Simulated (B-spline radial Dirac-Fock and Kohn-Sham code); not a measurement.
Method: the independent-particle Dirac-Slater model, thresholds from Dirac-Fock. Computed with a radial atomic solver. Kinetic energies are from the vacuum level. Open shells are spread statistically over j, without multiplet splitting. Without correlation, outer binding energies are uncertain by a few eV, most for open f shells.

Q: A free atom or ion in its tabulated ground configuration is ionised with 2000 eV photons and gives these photoelectron lines. Identify it and assign the lines.

| kinetic energy (eV) | relative cross section |
| --- | --- |
| 504.9 | 50.4 |
| 644.2 | 52.1 |
| 661.6 | 100.0 |
| 1501.9 | 11.1 |
| 1539.8 | 2.8 |
| 1543.2 | 5.5 |

A: Ni¹⁴⁺, [Ne] 3s2 3p2. Binding energies are hν less the kinetic energy: 2s 1495.1 eV, 2p1/2 1355.8 eV, 2p3/2 1338.4 eV, 3s 498.1 eV, 3p1/2 460.2 eV, 3p3/2 456.8 eV.

Q: A free atom or ion in its tabulated ground configuration is ionised with 1070 eV photons and gives these photoelectron lines. Identify it and assign the lines.

| kinetic energy (eV) | relative cross section |
| --- | --- |
| 126.0 | 28.3 |
| 259.9 | 51.2 |
| 274.4 | 100.0 |
| 948.1 | 5.1 |
| 989.1 | 4.8 |
| 990.9 | 9.3 |
| 1054.0 | 1.2 |
| 1054.2 | 1.8 |

A: Co⁺, [Ar] 3d8. Binding energies are hν less the kinetic energy: 2s 944.0 eV, 2p1/2 810.1 eV, 2p3/2 795.6 eV, 3s 121.9 eV, 3p1/2 80.88 eV, 3p3/2 79.11 eV, 3d3/2 16.00 eV, 3d5/2 15.79 eV.

Q: A free atom or ion in its tabulated ground configuration is ionised with Ag Lα (2984.4 eV) photons and gives these photoelectron lines. Identify it and assign the lines.

| kinetic energy (eV) | relative cross section |
| --- | --- |
| 1108.9 | 14.4 |
| 1295.8 | 16.0 |
| 1609.8 | 53.9 |
| 1904.9 | 70.6 |
| 1961.6 | 100.0 |
| 2351.9 | 62.6 |
| 2366.8 | 78.1 |
| 2461.7 | 4.8 |
| 2539.6 | 5.2 |
| 2618.6 | 14.7 |
| 2737.0 | 15.0 |
| 2749.2 | 20.9 |
| 2825.6 | 1.2 |
| 2854.2 | 1.2 |
| 2871.9 | 3.3 |
| 2874.3 | 2.4 |
| 2876.2 | 3.0 |

A: Bk⁷⁺, [Rn] 5f4. Binding energies are hν less the kinetic energy: 4s 1875.5 eV, 4p1/2 1688.6 eV, 4p3/2 1374.6 eV, 4d3/2 1079.5 eV, 4d5/2 1022.8 eV, 4f5/2 632.5 eV, 4f7/2 617.6 eV, 5s 522.7 eV, 5p1/2 444.8 eV, 5p3/2 365.8 eV, 5d3/2 247.4 eV, 5d5/2 235.2 eV, 6s 158.8 eV, 6p1/2 130.2 eV, 6p3/2 112.5 eV, 5f5/2 110.1 eV, 5f7/2 108.2 eV.
